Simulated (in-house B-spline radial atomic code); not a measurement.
Ionisation energies along the 101-electron series, configuration [Rn] 5f14 6d1, as differences of self-consistent energies. Dirac energy differences include first-order Breit, QED and recoil terms. NIST's values go from ground level to ground level; the uncertainty of those that are theory runs from under 0.1 % in few-electron ions to several per cent in heavy many-electron ones. Computed with a radial B-spline atomic code at the basis-set limit: Dirac-Hartree-Fock, average of the configuration, finite nuclei.

For ions that NIST doesn't list, the configuration is carried over from the isoelectronic series.

```
  ion  configuration after  ionisation energy (eV)  IE/(q+1)² (eV)  Breit and QED recoil part (eV)  tabulated value (eV)    tabulated kind  computed minus tabulated (eV)
 Db4+            [Rn] 5f14                    42.8            1.71                       0.0032417                    43  tabulated theory                           -0.2
 Sg5+            [Rn] 5f14                    57.1          1.5851                      0.00021255                  59.3    semi-empirical                           -2.2
 Bh6+            [Rn] 5f14                    72.5          1.4802                      -0.0041131                  74.9    semi-empirical                           -2.4
 Hs7+            [Rn] 5f14                    89.1          1.3921                      -0.0096262                  91.7    semi-empirical                           -2.6
 Mt8+            [Rn] 5f14                   106.7          1.3173                       -0.016262                   109  tabulated theory                           -2.3
 Ds9+            [Rn] 5f14                   125.3          1.2532                       -0.023983                   128  tabulated theory                           -2.7
Rg10+            [Rn] 5f14                   144.9          1.1976                       -0.032766                     -                 -                              -
Cn11+            [Rn] 5f14                   165.5          1.1491                       -0.042607                     -                 -                              -
Fl13+            [Rn] 5f14                   209.4          1.0682                       -0.065466                     -                 -                              -
Mc14+            [Rn] 5f14                   232.7          1.0342                       -0.078504                     -                 -                              -
Lv15+            [Rn] 5f14                   256.9          1.0036                       -0.092613                     -                 -                              -
Ts16+            [Rn] 5f14                   282.0          0.9759                        -0.10784                     -                 -                              -
Og17+            [Rn] 5f14                   308.0         0.95069                        -0.12419                     -                 -                              -
```

Where a p, d or f electron is removed, the computed value is a mean over both j, so it misses the tabulated one by a part of the spin-orbit splitting; averaging over terms and missing correlation add to the gap, relatively most at low charge.

Run times: 26 timed runs behind this took 0.91 to 2.8 s of wall time each (median 1.7 s), on one thread (processor not recorded).
